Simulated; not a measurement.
Isomers of C$_{2}$H$_{3}$FOSi, relaxed with PBE0-D4/def2-TZVP; electronic energies, one conformer each and not always the lowest. Functionals use def2-TZVPP; CBS adds triple-zeta CCSD(T) − MP2 to the MP2 limit of def2-TZVPP and def2-QZVPP.

**Question.** Order them by energy at frozen-core CCSD(T)/CBS, lowest first. (Best estimate.)
A. `FC1=C[SiH2]O1`
B. `C#CO[SiH2]F`
C. `F[SiH]1C=CO1`
D. `O[SiH]1C=C1F`
E. `C#C[SiH](O)F`

**Answer.** E (0.0 kJ/mol), C (39.5 kJ/mol), B (153.3 kJ/mol), A (243.8 kJ/mol), D (260.6 kJ/mol).

**Question.** How do PBE-D4, MP2/CBS(def2), B3LYP-D4, B2PLYP place them (kJ/mol, against `C#C[SiH](O)F`)? (Best estimate.)

**Answer.** The calculation gave: 
```
         isomer  PBE-D4  MP2/CBS(def2)  B3LYP-D4  B2PLYP
 `F[SiH]1C=CO1`     5.0           45.0      34.0    40.2
`FC1=C[SiH2]O1`   181.5          255.2     225.5   237.9
 `O[SiH]1C=C1F`   204.9          269.8     245.6   257.5
  `C#CO[SiH2]F`   133.7          157.9     138.0   144.5
```

B3LYP here is the variant with VWN-RPA as its local correlation; programs differ in this.

Wall-clock times of runs on species here (8 atoms): PBE-D4/def2-TZVPP single point (5 runs), 2.5 to 14 s each; PBE0-D4/def2-TZVP vibrational analysis (5 runs), 1.8 to 4.3 min each. They ran on 2 threads of various Arm Neoverse and Intel Xeon processors. The hosts were shared, so the times are rough. The program was a development build.
